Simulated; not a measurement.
Question: The mean radii <r> (bohr) of the occupied orbitals of an atom or ion are listed with their occupations. Method: scalar-relativistic Kohn-Sham, PBE, spin-polarised, spherical densities, finite nucleus; Fermi nuclear charge, rms radius of each element as measured or else 0.836 A^(1/3) + 0.57 fm; computed with a radial shooting solver on a logarithmic mesh with Libxc functionals.

| orbital | occ. | <r> |
|---|---|---|
| 1s up | 1 | 0.01181 |
| 1s down | 1 | 0.01181 |
| 2s up | 1 | 0.04950 |
| 2s down | 1 | 0.04950 |
| 2p up | 3 | 0.04751 |
| 2p down | 3 | 0.04751 |
| 3s down | 1 | 0.1281 |
| 3s up | 1 | 0.1281 |
| 3p down | 3 | 0.1346 |
| 3p up | 3 | 0.1346 |
| 3d down | 5 | 0.1231 |
| 3d up | 5 | 0.1231 |
| 4s down | 1 | 0.2748 |
| 4s up | 1 | 0.2748 |
| 4p down | 3 | 0.3003 |
| 4p up | 3 | 0.3003 |
| 4d down | 5 | 0.3102 |
| 4d up | 5 | 0.3102 |
| 4f down | 7 | 0.2995 |
| 4f up | 7 | 0.2995 |
| 5s down | 1 | 0.5562 |
| 5s up | 1 | 0.5562 |
| 5p down | 3 | 0.6323 |
| 5p up | 3 | 0.6323 |
| 5d down | 5 | 0.7302 |
| 5d up | 5 | 0.7302 |
| 6s up | 1 | 1.239 |
| 6s down | 1 | 1.238 |
| 6p up | 3 | 1.626 |
| 6p down | 3 | 1.619 |
| 7s up | 1 | 4.146 |
| 5f up | 7 | 1.173 |
| 5f down | 7 | 1.153 |

Name the element and its charge. Open shells, if any, are filled with parallel spins first.

Answer: Z = 101, mendelevium, charge 0: Md in [Rn] 5f14 7s1. The 1s radius gives Z: for a bare nucleus <r> = (2 gamma + 1)/(2Z) with gamma = sqrt(1 - (Z/c)^2), 0.01164 bohr for Z = 101, and screening makes it slightly larger (0.01181 here). The occupations add up to 101, and the charge is Z minus that.

Cost: the calculation behind this took 0.91 s of wall time on one thread (processor not recorded).
